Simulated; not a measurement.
The gradient vanishes at this geometry of C2H5AlO, reached from a start meant as C2H5AlO (point group Cs).

```xyz
9

C      1.4080    -0.7761    -0.9310
C     -0.9943     0.4643     0.6196
Al     0.8384     0.7315    -0.0171
O     -1.7061    -0.6260     0.4190
H      0.7411    -1.6308    -1.0416
H     -2.5867    -0.5682     0.8105
H     -1.5439     1.2243     1.1926
H      1.4731     2.1356     0.3546
H      2.3704    -0.9546    -1.4066
```
Charge 0, spin multiplicity 1.

Question: Minimum or saddle, according to PBE0/def2-TZVP, restricted?

Answer: Minimum. Vibrational wavenumbers (cm⁻¹): 58, 124, 318, 327, 466, 533, 546, 589, 659, 734, 778, 907 (the lowest ones). Another start of this set ends 101.1 kcal/mol lower at this level (the intended structure, SMILES C=[CH][AlH][OH]; Cs). The multiplicity was held at 1; other spin states were not compared, and one may lie lower.
